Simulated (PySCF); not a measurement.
**NMR parameters of cis-Ti(THF)2F4**

cis-Ti(THF)2F4, C8H16F4O2Ti, point group C1.

Geometry:
```json
{"atom": "Ti1", "x (Å)": "-1.485", "y (Å)": "0.012", "z (Å)": "-1.264"}
{"atom": "O2", "x (Å)": "-1.164", "y (Å)": "0.030", "z (Å)": "0.921"}
{"atom": "C3", "x (Å)": "-0.819", "y (Å)": "-1.121", "z (Å)": "1.698"}
{"atom": "C4", "x (Å)": "-1.009", "y (Å)": "-0.679", "z (Å)": "3.137"}
{"atom": "C5", "x (Å)": "-2.179", "y (Å)": "0.291", "z (Å)": "3.011"}
{"atom": "C6", "x (Å)": "-1.862", "y (Å)": "1.006", "z (Å)": "1.710"}
{"atom": "H7", "x (Å)": "0.210", "y (Å)": "-1.411", "z (Å)": "1.443"}
{"atom": "H8", "x (Å)": "-1.486", "y (Å)": "-1.952", "z (Å)": "1.420"}
{"atom": "H9", "x (Å)": "-1.208", "y (Å)": "-1.524", "z (Å)": "3.812"}
{"atom": "H10", "x (Å)": "-0.113", "y (Å)": "-0.154", "z (Å)": "3.504"}
{"atom": "H11", "x (Å)": "-3.126", "y (Å)": "-0.263", "z (Å)": "2.917"}
{"atom": "H12", "x (Å)": "-2.274", "y (Å)": "0.984", "z (Å)": "3.859"}
{"atom": "H13", "x (Å)": "-2.748", "y (Å)": "1.330", "z (Å)": "1.150"}
{"atom": "H14", "x (Å)": "-1.199", "y (Å)": "1.874", "z (Å)": "1.855"}
{"atom": "F15", "x (Å)": "-1.489", "y (Å)": "-0.012", "z (Å)": "-3.013"}
{"atom": "O16", "x (Å)": "0.711", "y (Å)": "0.012", "z (Å)": "-1.358"}
{"atom": "C17", "x (Å)": "1.547", "y (Å)": "1.146", "z (Å)": "-1.111"}
{"atom": "C18", "x (Å)": "2.949", "y (Å)": "0.655", "z (Å)": "-1.421"}
{"atom": "C19", "x (Å)": "2.690", "y (Å)": "-0.331", "z (Å)": "-2.557"}
{"atom": "C20", "x (Å)": "1.395", "y (Å)": "-0.993", "z (Å)": "-2.121"}
{"atom": "H21", "x (Å)": "1.393", "y (Å)": "1.463", "z (Å)": "-0.071"}
{"atom": "H22", "x (Å)": "1.234", "y (Å)": "1.971", "z (Å)": "-1.771"}
{"atom": "H23", "x (Å)": "3.629", "y (Å)": "1.473", "z (Å)": "-1.696"}
{"atom": "H24", "x (Å)": "3.378", "y (Å)": "0.135", "z (Å)": "-0.549"}
{"atom": "H25", "x (Å)": "2.543", "y (Å)": "0.211", "z (Å)": "-3.505"}
{"atom": "H26", "x (Å)": "3.503", "y (Å)": "-1.056", "z (Å)": "-2.705"}
{"atom": "H27", "x (Å)": "0.743", "y (Å)": "-1.292", "z (Å)": "-2.954"}
{"atom": "H28", "x (Å)": "1.559", "y (Å)": "-1.868", "z (Å)": "-1.473"}
{"atom": "F29", "x (Å)": "-3.204", "y (Å)": "0.027", "z (Å)": "-0.918"}
{"atom": "F30", "x (Å)": "-1.154", "y (Å)": "1.749", "z (Å)": "-0.972"}
{"atom": "F31", "x (Å)": "-1.126", "y (Å)": "-1.723", "z (Å)": "-0.984"}
```

GIAO calculations in PySCF 2.14 on the PBE0-D3(BJ)/def2-SVP structure: isolated species, non-relativistic, equivalent atoms averaged; basis pcSseg-1 (pcSseg-2 on Ti).

(1) Give the isotropic shieldings (ppm) with B3LYP, PBE, PBE0.

(2) And the chemical shifts, against references computed in the same way?

(3) Which part of the shielding of Ti1 depends on the functional?

Results:

(1) 
```csv
atoms,environment,B3LYP,PBE,PBE0
Ti1,"Ti bonded to 4 F, 2 O",78,-43,123
F15/F29,fluorine bonded to Ti,-128.7,-144.3,-115.4
F30/F31,fluorine bonded to Ti,-59.6,-85.3,-45.6
O2/O16,"oxygen bonded to 2 C, Ti",247.8,236.4,256.1
C3/C6/C17/C20,"carbon bonded to C, O, 2 H",105.9,105.5,112.4
C4/C5/C18/C19,"carbon bonded to 2 C, 2 H",150.0,150.3,156.2
H7/H8/H13/H14/H21/H22/H27/H28,"hydrogen on a carbon bonded to C, O",27.29,27.01,27.20
H9/H10/H11/H12/H23/H24/H25/H26,hydrogen on a carbon bonded to 2 C,29.59,29.35,29.48
HOMO–LUMO gap (eV),–,6.03,4.01,6.58
```

(2) 
| atoms | nucleus, reference | B3LYP | PBE | PBE0 |
| --- | --- | --- | --- | --- |
| Ti1 | ⁴⁹Ti, TiCl4 | -1079 | -944 | -1063 |
| F15/F29 | ¹⁹F, CFCl3 | 300.7 | 289.0 | 292.6 |
| F30/F31 | ¹⁹F, CFCl3 | 231.5 | 230.0 | 222.9 |
| O2/O16 | ¹⁷O, H2O | 86.2 | 98.2 | 78.4 |
| C3/C6/C17/C20 | ¹³C, TMS | 73.3 | 74.6 | 72.0 |
| C4/C5/C18/C19 | ¹³C, TMS | 29.2 | 29.7 | 28.2 |
| H7/H8/H13/H14/H21/H22/H27/H28 | ¹H, TMS | 4.09 | 4.19 | 4.06 |
| H9/H10/H11/H12/H23/H24/H25/H26 | ¹H, TMS | 1.79 | 1.84 | 1.79 |

(3) Diamagnetic: B3LYP 1610, PBE 1612, PBE0 1610 ppm; paramagnetic: B3LYP -1532, PBE -1655, PBE0 -1487 ppm. The diamagnetic part, set mainly by inner electrons, hardly moves; the paramagnetic part goes with low-lying magnetically allowed excitations and carries the spread.

Unscaled 19F shifts against computed CFCl3 carry errors that often reach 10 to 50 ppm. Experimental scales use liquid or dissolved standards, which lie at an offset from isolated H2O (liquid H2O: subtract about 36 ppm).

Wall-clock times with 31 atoms in the input: B3LYP/pcSseg-1 Ti:pcSseg-2 NMR shielding, 2.7 min; PBE/pcSseg-1 Ti:pcSseg-2 NMR shielding, 2.9 min; PBE0/pcSseg-1 Ti:pcSseg-2 NMR shielding, 2.9 min. They ran on 2 threads of Intel Xeon Platinum 8488C. The times give a sense of scale, and aren't a controlled comparison. The hosts were shared with other jobs, which can slow a run.
